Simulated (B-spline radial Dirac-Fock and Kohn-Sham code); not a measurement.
## Satellites and hypersatellites of the K lines of Ac⁷⁹⁺

System: the Ac⁷⁹⁺ ion, 1s2 2s2 2p6.

The computed values come from a radial finite-basis atomic code: Dirac-Fock (average of configuration) total-energy differences with a finite nucleus, the Breit interaction including its frequency dependence, and self-energy and vacuum-polarisation corrections. Each two-hole energy is an average over J within one jj subconfiguration, not an observable level; in light atoms, where LS coupling holds, the j-resolved values are not observed lines, and for a K spectator the Kα1 hypersatellite is nearly forbidden. Correlation and solid-state effects are left out.

Lines without a spectator: Kα2 (K-L2) 88107.9 eV, Kα1 (K-L3) 91432.7 eV. Shifts in eV with one spectator hole (a dash: not computed, or left out as unreliable):

| spectator hole | Kα2 | Kα1 |
| --- | --- | --- |
| K (1s) | +1330.0 | +1487.4 |
| L2 (2p1/2) | +195.8 | +279.4 |
| L3 (2p3/2) | +122.0 | +146.3 |
